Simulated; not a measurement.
input.yaml

```yaml
crystal:
  periodic: [false, false, false]
  atoms:
    - { symbol: "N", position_ang: [1.5996, 0.9562, -1.1071] }
    - { symbol: Al, position_ang: [0.8992, -0.2694, 0.1538] }
    - { symbol: Cl, position_ang: [2.2934, -1.4048, 1.3899] }
    - { symbol: Ge, position_ang: [-1.4237, -0.6085, 0.404] }
    - { symbol: F, position_ang: [-2.3586, 0.4176, -0.7276] }
    - { symbol: H, position_ang: [2.65812, 0.91677, -1.06059] }
    - { symbol: H, position_ang: [1.41679, 0.51453, -2.08204] }
    - { symbol: H, position_ang: [-1.798, -2.0831, 0.0933] }
    - { symbol: H, position_ang: [-1.9139, -0.2651, 1.9032] }
basis:
  gaussian: { orbitals: def2-SVP }
hamiltonian:
  xc: pbe0
  dispersion: d4
relax:
  f_tol: 0.015
  max_steps: 40
```

Launched with:

```bash
$ dft run input.yaml --threads 2 --pin off --max-ram 3072MiB --backend cpu --events-out ev --progress --plain --runs-dir out
```

Hardware: 2 threads of Arm Neoverse V1 (shared host).

Q: Roughly how long does this run take, and how much memory?

A: 66 s, with a peak of 0.29 GiB, for 16 ionic steps.
